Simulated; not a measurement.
The actinium ion Ac3+, 86 electrons, occupied as [Rn] (the NIST ground configuration).

Method: non-relativistic Kohn-Sham, r2SCAN, spin-polarised, spherical densities, point nucleus; meta-GGA in the generalised Kohn-Sham scheme; relativity is left out, which matters for an element this heavy; computed with a radial shooting solver on a logarithmic mesh with Libxc functionals.

Energy parts (hartree):
part                       energy
total                 -23725.5241
kinetic                23720.6286
electron-nucleus      -56226.7770
Hartree                 9193.0800
exchange-correlation    -412.4557

Orbitals (lengths in bohr, moments of r in powers of bohr; <r^-3> diverges for s and p1/2; r(90%) holds 90 % of the orbital's charge):
orbital  occ.  eigenvalue (hartree)      <r^2>       <r^4>  r(90%)  <r^-3>
1s          2             -3449.575  0.0003860   3.753e-07  0.0302       -
2s          2             -595.4521   0.005943  0.00005908   0.109       -
2p          6             -575.1352   0.004370  0.00003673  0.0969   25350
3s          2             -149.0049    0.03598    0.001921   0.259       -
3p          6             -139.1743    0.03291    0.001675   0.251    5704
3d         10             -120.8421    0.02502    0.001081   0.226    1030
4s          2             -37.48462     0.1637     0.03810   0.543       -
4p          6             -32.98107     0.1652     0.03967   0.550    1444
4d         10             -24.62585     0.1662     0.04252   0.562   237.5
4f         14             -13.16260     0.1623     0.04737   0.577   59.19
5s          2              -8.66538     0.7191      0.7249    1.13       -
5p          6              -6.97366     0.7934      0.9001    1.20   321.8
5d         10              -4.05655      1.026       1.599    1.38   43.21
6s          2              -1.98148      3.553       17.81    2.53       -
6p          6              -1.50569      4.362       27.21    2.81   54.07

The highest occupied level is 6p at -40.972 eV. Virial ratio -V/T = 2.00021. Summed over all electrons, <r^2> = 55.55 bohr^2, which gives a Langevin (diamagnetic) susceptibility term of -44 x 10^-6 cm^3/mol. The electron density at the nucleus is 5.082e+05 e/bohr^3.

Cost: the calculation behind this took 0.4 s of wall time on one thread (processor not recorded).
